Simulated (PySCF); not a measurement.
Trends in electronic spectra. Method: PySCF 2.14.0, density-fitted response routines, TDDFT CAM-B3LYP/def2-SVPD, vertical, gas phase, core orbitals frozen in the response. Geometries: GFN2-xTB; one conformer of each isolated species. Triplets are in the Tamm–Dancoff approximation. 'Strongest' means the level of largest summed f among the lowest 8 singlets; it needn't be the same kind of state in each.

Question: Rank by computed lowest singlet excitation energy, highest first.
A. `C=CSC` (C3H6S)
B. `Clc1ccsc1` (C4H3ClS)
C. `P#CP` (CH2P2)
D. `c1(pcccc1)Cl` (C5H4ClP)
E. `N#CCOC(F)(F)F` (C3H2F3NO)
F. `P[Si](P)(P)P` (H8P4Si)
G. `Cc1nnc(F)cc1F` (C5H4F2N2)
H. `C=C1C=C(C(C=C1)=O)F` (C7H5FO)

Answer: E (7.35 eV), F (5.83 eV), B (5.62 eV), A (5.49 eV), D (4.65 eV), G (3.91 eV), C (3.66 eV), H (3.42 eV).

```csv
SMILES,S1 (eV),f (S1),LUMO (eV),f (strongest),HOMO (eV),first f ≥ 0.01 (nm),S1 mainly
N#CCOC(F)(F)F,7.35,0.001,0.40,0.04,-11.74,130,H→L (77%)
P[Si](P)(P)P,5.83,0.093,0.27,0.24,-8.28,213,H→L (93%)
Clc1ccsc1,5.62,0.091,0.29,0.29,-8.27,220,H→L (91%)
C=CSC,5.49,0.001,1.17,0.27,-7.51,209,H→L (78%)
Clc1ccccp1,4.65,0.017,-0.79,0.39,-8.31,267,H→L (40%)
Cc1nnc(F)cc1F,3.91,0.004,-0.76,0.49,-8.76,224,H→L (98%)
P#CP,3.66,0.001,-0.56,0.36,-8.28,203,H→L (90%)
C=C1C=CC(=O)C(F)=C1,3.42,0.000,-1.99,0.52,-8.60,285,H-1→L (92%)
```

H and L stand for HOMO and LUMO.

Mean S1 by what the SMILES shows (count): a double or triple bond but no aromatic ring 4.98 eV (4); an aromatic ring 4.73 eV (3).

Run times: 8 timed runs behind this (TDDFT CAM-B3LYP/def2-SVPD; inputs of 5 to 14 atoms) took 8.5 s to 1.8 min of wall time each (median 31 s), on one thread (processor not recorded).
